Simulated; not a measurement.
Reactions of C4H2Cl2Si, SMILES `C#C[Si](Cl)(Cl)C#C`.

Gas-phase electronic energies from the program, PBE0-D4/def2-TZVP geometries. CBS: MP2 limit from def2 TZ/QZ plus the TZ coupled-cluster correction, frozen cores. This one scheme is used for every species. DFT in def2-TZVPP. Elements past krypton have def2 core potentials. For Sb outer-core shells are correlated without core-valence functions, which leaves a few kJ/mol of doubt a bond. Each species was taken in one conformer, which may not be the lowest.

```csv
reaction,CCSD(T)/CBS(def2) (kcal/mol)
`C#C[Si](Cl)(Cl)C#C` + CH₄ → `C#C[Si](C)(Cl)Cl` + acetylene,6.4
`C#C[Si](Cl)(Cl)C#C` + `COC(=O)O` → `C#COC(=O)OC` + `C#C[SiH](Cl)Cl`,?
`C#C[Si](Cl)(Cl)C#C` + `CC(N)=O` → `C#CNC(C)=O` + `C#C[SiH](Cl)Cl`,25.2
`C#C[Si](Cl)(Cl)C#C` + `NCN` → `C#CNCN` + `C#C[SiH](Cl)Cl`,20.5
`C#C[Si](Cl)(Cl)C#C` + acetylene → `C#C[Si](Cl)(C#C)C#C` + HCl,14.1
`C#C[Si](Cl)(Cl)C#C` + `[OH][SbH2]` → `C#C[O][SbH2]` + `C#C[SiH](Cl)Cl`,?
```

(1) Fill in the missing values. (Estimate.)

Largest T1 diagnostic: 0.015, for `C#C[O][SbH2]`.

Results:

(1) Computed: `C#C[Si](Cl)(Cl)C#C` + `COC(=O)O` → `C#COC(=O)OC` + `C#C[SiH](Cl)Cl`: +39.3 kcal/mol; `C#C[Si](Cl)(Cl)C#C` + `[OH][SbH2]` → `C#C[O][SbH2]` + `C#C[SiH](Cl)Cl`: +27.2 kcal/mol.

Wall-clock times of runs on species here (2 to 11 atoms): PBE0-D4/def2-TZVPP single point (15 runs), 0.2 to 8 s each; PBE0-D4/def2-TZVP vibrational analysis (13 runs), 1.5 s to 5.2 min each. They ran on 2 to 4 threads of various AMD EPYC, Arm Neoverse and Intel Xeon processors (where recorded). Some hosts were shared, and the program was a development build.
